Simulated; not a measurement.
The structure below was handed to an optimiser as a first guess. Ge2H3O2, drawn as [OH][Ge]1[O][GeH2]1.

```xyz
7

O      2.1616     0.3821     0.3685
O     -0.6145     0.3396     1.2687
Ge    -1.1521    -0.1717    -0.3574
Ge     0.8195    -0.6673     0.9139
H      2.1890     0.2603    -0.6139
H     -1.0663     1.0204    -1.3445
H     -2.3372    -1.1634    -0.2353
```
Charge 0, spin multiplicity 2.

The numbers are results of PBE0/def2-TZVP, unrestricted, not measurements.

After 19 energy evaluations the energy has fallen by 23.9 kcal/mol and it rearranges. Against the intended bonding: No longer counted as bonds: Ge3–Ge4 (2.40 → 3.24 Å). The end point (C1): minimum.

Final geometry:
```xyz
7

O      1.7936     0.2129    -0.2038
O     -0.4701    -0.4861     0.9863
Ge    -1.3023    -0.3545    -0.5943
Ge     1.2089    -0.1861     1.4510
H      2.7284     0.4301    -0.2540
H     -1.1811     1.1046    -1.1050
H     -2.7774    -0.7210    -0.2802
```

At the end point <S²> = 0.75. Bonds are judged by distance (1.2 times the sum of covalent radii, 1.32 for bridging hydrogen, 1.5 where pieces are held stiffly; atoms across a flat four-ring of two O, N, S or halogen bridges, and doubly bridged s-block atoms, are not joined).
